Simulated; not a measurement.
Species: Sg I. Configuration: [Rn] 5f14 6d4 7s2.

Calculated with a radial shooting solver on a logarithmic mesh with Libxc functionals: scalar-relativistic Kohn-Sham, exchange-only LDA, spin-polarised, spherical densities, finite nucleus; open shells are filled with parallel spins first (spin-orbit coupling, left out, can overturn this in heavy ions); Fermi nuclear charge, rms radius 5.97 fm (estimated from 0.836 A^(1/3) + 0.57 fm).

Energy parts (eV):
| part | energy |
|---|---|
| total | -1099987.47 |
| kinetic | 1393229.52 |
| electron-nucleus | -2876488.77 |
| Hartree | 399155.93 |
| exchange | -15884.16 |

Orbitals (lengths in bohr, moments of r in powers of bohr; r(90%) holds 90 % of the orbital's charge):
orbital	occ.	eigenvalue (eV)	<r>	<r^2>	r(90%)
1s down	1	-165578.7	0.01088	0.0001704	0.0205
1s up	1	-165578.7	0.01088	0.0001704	0.0205
2s up	1	-32819.25	0.04561	0.002495	0.0719
2s down	1	-32819.18	0.04561	0.002495	0.0719
2p up	3	-25594.70	0.04466	0.002456	0.0734
2p down	3	-25594.64	0.04466	0.002456	0.0734
3s up	1	-8649.635	0.1184	0.01611	0.175
3s down	1	-8649.611	0.1184	0.01611	0.175
3p up	3	-6704.383	0.1263	0.01855	0.189
3p down	3	-6704.359	0.1263	0.01855	0.189
3d up	5	-5377.691	0.1160	0.01570	0.179
3d down	5	-5377.647	0.1160	0.01570	0.179
4s up	1	-2383.640	0.2532	0.07238	0.362
4s down	1	-2383.585	0.2532	0.07238	0.362
4p up	3	-1752.380	0.2798	0.08886	0.403
4p down	3	-1752.326	0.2798	0.08886	0.403
4d up	5	-1247.191	0.2888	0.09580	0.425
4d down	5	-1247.128	0.2888	0.09580	0.425
4f up	7	-756.2525	0.2763	0.08826	0.422
4f down	7	-756.1958	0.2763	0.08825	0.422
5s up	1	-577.1859	0.5056	0.2859	0.712
5s down	1	-577.0669	0.5056	0.2859	0.712
5p up	3	-370.0852	0.5793	0.3767	0.821
5p down	3	-369.9757	0.5792	0.3766	0.821
5d up	5	-191.4316	0.6619	0.4971	0.958
5d down	5	-191.2991	0.6616	0.4965	0.957
6s up	1	-89.6532	1.084	1.311	1.54
6s down	1	-88.7841	1.078	1.296	1.52
6p up	3	-39.8409	1.379	2.141	1.99
6p down	3	-38.1370	1.364	2.094	1.96
5f up	7	-28.3238	0.8678	0.8964	1.35
5f down	7	-27.8719	0.8602	0.8777	1.33
7s up	1	-6.8839	2.962	9.952	4.35
7s down	1	-4.6213	3.177	11.63	4.78
6d up	4	-3.6960	2.352	6.647	3.72
6d down	0	-1.2641	2.575	8.475	4.30

The highest occupied level is 6d up at -3.696 eV. The density falls to 0.001 e/bohr^3 at r = 4.84 bohr. Summed over all electrons, <r^2> = 86.89 bohr^2, which gives a Langevin (diamagnetic) susceptibility term of -68.8 x 10^-6 cm^3/mol. Spin moment in Bohr magnetons: 4.

The calculation behind this took 4.2 s of wall time on one thread (processor not recorded).
